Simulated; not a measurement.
Reaction (substitution at a C–C bond): `CC1CCOCO1` + `C[O][Zn][OH]` → `C[O][Zn][O]C` + `C1COCOC1`

Computed with an electronic-structure code on PBE0-D4/def2-TZVP structures; ΔE is electronic, products minus reactants. CCSD(T)/CBS adds triple-zeta CCSD(T) − MP2 to the extrapolated MP2 energy (def2 sets, frozen cores). Functionals use def2-TZVPP. Scalar relativity is left out up to krypton. One conformer a species, not always the lowest.

`CC1CCOCO1`:

Z-matrix (Å, degrees):
```
C
C 1 1.507
H 1 1.092 2 110.2
H 1 1.091 2 110.6 3 119.8
H 1 1.092 2 110.4 3 -119.9
C 2 1.521 1 113.6 3 59.4
O 2 1.421 1 107.7 3 -61.7
H 2 1.104 1 109.6 3 -179.0
C 6 1.517 2 109.4 1 -172.3
H 6 1.094 2 108.9 1 -52.5
H 6 1.094 2 110.3 1 66.1
C 7 1.393 2 111.5 1 -179.9
O 9 1.413 6 110.5 2 52.7
H 9 1.091 6 112.0 2 171.6
H 9 1.102 6 110.0 2 -68.3
H 12 1.106 7 109.4 2 60.3
H 12 1.089 7 107.3 2 -179.9
```

`C[O][Zn][OH]`:

Cartesian coordinates in Å:
```
C -0.984 0.023 1.200
O -0.002 -0.745 0.560
Zn 0.805 -0.328 -0.952
O 1.594 -0.089 -2.513
H -1.301 -0.506 2.106
H -1.877 0.176 0.580
H -0.617 1.011 1.509
H 2.382 0.458 -2.489
```

`C[O][Zn][O]C`:

Cartesian coordinates in Å:
```
C 0.273 -2.600 -0.824
O -0.695 -1.591 -0.739
Zn -0.543 -0.096 0.185
O -0.570 1.367 1.169
C -0.112 2.629 0.769
H -0.112 -3.393 -1.475
H 1.219 -2.250 -1.258
H 0.500 -3.056 0.149
H 0.957 2.635 0.516
H -0.255 3.328 1.600
H -0.662 3.028 -0.094
```

`C1COCOC1`:

Z-matrix (Å, degrees):
```
C
C 1 1.518
C 1 1.518 2 108.6
H 1 1.093 2 109.4 3 -119.4
H 1 1.094 2 110.5 3 121.4
O 2 1.414 1 110.4 3 52.6
H 2 1.091 1 112.1 3 171.4
H 2 1.102 1 110.0 3 -68.3
O 3 1.414 1 110.4 2 -52.6
H 3 1.102 1 110.0 2 68.3
H 3 1.091 1 112.1 2 -171.4
C 6 1.394 2 110.8 1 -56.7
H 12 1.107 6 109.4 2 -60.7
H 12 1.089 6 107.3 2 179.5
```

| level | ΔE (eV) |
| --- | --- |
| ωB97X-V | 0.83 |
| PBE | 0.79 |
| HF/def2-TZVPP | 0.70 |
| MP2/def2-TZVPP | 0.95 |
| SCS-MP2/def2-TZVPP | 0.87 |
| MP2/def2-QZVPP | 0.97 |
| SCS-MP2/def2-QZVPP | 0.90 |
| CCSD/CBS(def2) | 0.90 |

(1) What does CCSD(T)/CBS give? (Best estimate.)

Largest T1 diagnostic among the species: 0.017.

Answers

(1) The program gave: +0.91 eV. The listed levels differ from it by -0.08, -0.12, -0.21, 0.04, -0.04, 0.06, -0.01, -0.01 eV.

The D4 term adds +0.05 eV with B3LYP and +0.03 eV with PBE0; it sums over pairs of atoms, weighted by their polarisabilities, and B3LYP, whose exchange is more repulsive, gets the larger term. In def2-TZVPP, CCSD(T) changes the Hartree–Fock value by +0.17 eV (the triples alone add +0.02 eV) and MP2 by +0.25 eV.

B3LYP here is the variant with VWN-RPA as its local correlation; programs differ in this.

Wall-clock times of runs on species here (8 to 17 atoms): PBE0-D4/def2-TZVPP single point (4 runs), 1.4 to 8 s each on 2 to 4 threads, plus one NVIDIA H100 GPU for 2 of the runs; wB97X-V/def2-TZVPP single point (4 runs), 2.2 to 9 s each on 2 to 4 threads, plus one NVIDIA H100 GPU for 2 of the runs; MP2/def2-QZVPP single point (2 runs), 2.9 to 15 s each on one NVIDIA H100 GPU, with 2 threads; CCSD(T)/def2-TZVPP single point (2 runs), 4 to 26 s each on one NVIDIA H100 GPU, with 2 threads; PBE0-D4/def2-TZVP relaxation (4 runs), 8.5 s to 1.7 min each on 2 to 4 threads, plus one NVIDIA H100 GPU for 2 of the runs; PBE0-D4/def2-TZVP vibrational analysis (2 runs), 81 s to 3 min each on 4 threads. They ran on various AMD EPYC and Arm Neoverse processors. The hosts and some GPUs were shared, and the program was a development build.
